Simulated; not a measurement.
`[SiH3][CH2][GaH][SH]` + SiH₄ → `[SiH3][GaH][SH]` + `C[SiH3]`  (formal exchange of groups at a Ga–C bond)

Gas-phase electronic energies from the program, PBE0-D4/def2-TZVP geometries. CBS: MP2 limit from def2 TZ/QZ plus the TZ coupled-cluster correction, frozen cores. This one scheme is used for every species. Functionals use def2-TZVPP. For Ga outer-core shells are correlated without core-valence functions, which leaves a few kJ/mol of doubt a bond. Scalar relativity is left out up to krypton. Each species was taken in one conformer, which may not be the lowest.

```tsv
level	ΔE (kcal/mol)
ωB97M-V	-4.2
PBE	-8.0
```

(1) What does CCSD(T)/CBS give? (Best estimate.)

Largest T1 diagnostic among the species: 0.014.

Answers

(1) Computed: -3.4 kcal/mol. The listed levels differ from it by -0.8, -4.6 kcal/mol.

The D4 term adds +1.5 kcal/mol with B3LYP and +0.8 kcal/mol with PBE0; it sums over pairs of atoms, weighted by their polarisabilities, and B3LYP, whose exchange is more repulsive, gets the larger term. In def2-TZVPP, CCSD(T) changes the Hartree–Fock value by +1.1 kcal/mol (the triples alone add +0.2 kcal/mol) and MP2 changes it by +2.8 kcal/mol.

B3LYP here is the variant with VWN-RPA as its local correlation; programs differ in this.

CCSD(T)/CBS has its own doubt, a few kJ/mol and more with outer-core shells, so smaller differences from it don't rank the levels.

Wall times of runs on species here (5 to 11 atoms): PBE0-D4/def2-TZVPP single point (4 runs), 0.45 to 4 s each; wB97M-V/def2-TZVPP single point (4 runs), 2.2 to 14 s each; PBE0-D4/def2-TZVP relaxation (4 runs), 2 to 70 s each; CCSD(T)/def2-TZVPP single point (4 runs), 1 s to 2.6 min each. They ran on 2 to 4 threads of Arm Neoverse V2 or Intel Xeon Platinum 8259CL (where recorded). Some hosts were shared with other jobs. The program was a development build.
